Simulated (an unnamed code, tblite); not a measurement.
Cost and result up the ladder for Al(SeMe2)Me3 (C5H15AlSe) (22 atoms). Total charge 0; singlet. Geometry: PBE-D4/def2-SVP.

| atom | x (Å) | y (Å) | z (Å) |
| --- | --- | --- | --- |
| Al1 | -0.320 | 1.032 | -0.303 |
| Se2 | -0.805 | -1.485 | 0.375 |
| C3 | 0.285 | -1.595 | 2.000 |
| C4 | 0.444 | -2.369 | -0.848 |
| H5 | 1.272 | -1.133 | 1.814 |
| H6 | 0.387 | -2.651 | 2.311 |
| H7 | -0.252 | -1.022 | 2.779 |
| H8 | 1.410 | -1.830 | -0.847 |
| H9 | 0.575 | -3.425 | -0.550 |
| H10 | -0.010 | -2.313 | -1.855 |
| C11 | 1.645 | 1.156 | 0.027 |
| H12 | 2.010 | 2.141 | -0.343 |
| H13 | 2.254 | 0.393 | -0.508 |
| H14 | 1.923 | 1.113 | 1.103 |
| C15 | -1.518 | 1.924 | 1.013 |
| H16 | -1.458 | 3.029 | 0.895 |
| H17 | -1.244 | 1.715 | 2.071 |
| H18 | -2.588 | 1.653 | 0.885 |
| C19 | -0.912 | 0.916 | -2.202 |
| H20 | -0.861 | 1.923 | -2.674 |
| H21 | -1.964 | 0.575 | -2.316 |
| H22 | -0.274 | 0.253 | -2.826 |

The unnamed code on 2 threads of AMD EPYC 7R13 on a shared host and a share (18 GiB) of an NVIDIA H100 80GB HBM3; xTB runs through tblite. Times are rough, summed over both states, and most runs start from the orbitals of an earlier one. PBE0-D4/def2-TZVP serves as the yardstick here, not as an exact answer. The other state is a triplet.

The xTB rows come from tblite.

Run but left out: PBE-D4/def2-TZVP (triplet: an occupied level 0.05 eV above an empty one).

xTB has no spin-polarisation term.

```
                            level  functions  vertical triplet (eV)  difference from PBE0-D4/def2-TZVP (eV)
r2SCAN-D4/def2-TZVP (with forces)        330                   4.89                                   -0.12
                PBE0-D4/def2-TZVP        330                   5.01                                    0.00
                         GFN2-xTB         53                   4.12                                   -0.89
                         GFN1-xTB         68                   4.53                                   -0.48
```

(1) Estimate how long each takes.

## Answers

(1) r2SCAN-D4/def2-TZVP (with forces) 30 s; PBE0-D4/def2-TZVP 34 s. On shared hardware such times vary by a factor of up to 3.
